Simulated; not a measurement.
Bk37+, 60 electrons, occupied as [Kr] 4d10 4f14 (the NIST ground configuration). Calculated with a radial shooting solver on a logarithmic mesh with Libxc functionals: non-relativistic Kohn-Sham, PBE, spin-polarised, spherical densities, point nucleus; relativity is left out, which matters for an element this heavy.

Normalised radial functions P(r) = r R(r), r in bohr:

```
   r/bohr * 4s (the largest magnitude, 2.02, reaches the edge; | marks zero)
 0.001362                             |  *
 0.001731                             |  *
   0.0022                             |   *
  0.00282                             |    *
 0.003585                             |    *
 0.004557                             |     *
 0.005793                             |      *
 0.007364                             |      *
 0.009437                             |      *
    0.012                             |     *
  0.01525                             |   *
  0.01939                             *
  0.02484                         *   |
  0.03158                    *        |
  0.04015                  *          |
  0.05104                  *          |
  0.06489                        *    |
  0.08315                             |    *
   0.1057                             |             *
   0.1344                             |               *
   0.1708                             |      *
   0.2189                  *          |
   0.2783    *                        |
   0.3538  *                          |
   0.4497           *                 |
   0.5717                     *       |
   0.7326                           * |
   0.9314                             *
```

4s: eigenvalue -2423.3 eV, 3 radial nodes at r = 0.0198, 0.0739, 0.188 bohr, <r> = 0.336 bohr, 90 % of the charge inside 0.475 bohr.

Timing: the calculation behind this took 0.18 s of wall time on one thread (processor not recorded).
